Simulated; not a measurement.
C2H5Si2, SMILES `[SiH2]C#C[SiH3]` radical. The species carries charge 0 and has multiplicity 2.

| atom | x (Å) | y (Å) | z (Å) |
| --- | --- | --- | --- |
| Si1 | 1.298 | 2.285 | 0.717 |
| C2 | 0.440 | 0.773 | 0.244 |
| C3 | -0.150 | -0.206 | -0.179 |
| Si4 | -1.031 | -1.682 | -0.789 |
| H5 | 0.544 | 3.043 | 1.745 |
| H6 | 2.701 | 2.016 | 1.118 |
| H7 | -1.200 | -2.649 | 0.324 |
| H8 | -2.362 | -1.275 | -1.304 |
| H9 | -0.240 | -2.306 | -1.877 |

**Question.** List the harmonic frequencies (cm⁻¹, unscaled) at PBE0-D4/def2-TZVP. (Best estimate.)

**Answer.** Computed: 12i, 108, 111, 308, 328, 426, 607, 669, 673, 685, 833, 906, 928, 939, 940, 2176, 2223, 2240, 2244, 2245, 2249.

Wall-clock times of runs on this molecule (9 atoms): PBE0-D4/def2-TZVP relaxation, 20 s; PBE0-D4/def2-TZVP vibrational analysis, 1.7 min. They ran on 4 threads of Arm Neoverse V1. The hosts were shared, and the program was a development build.
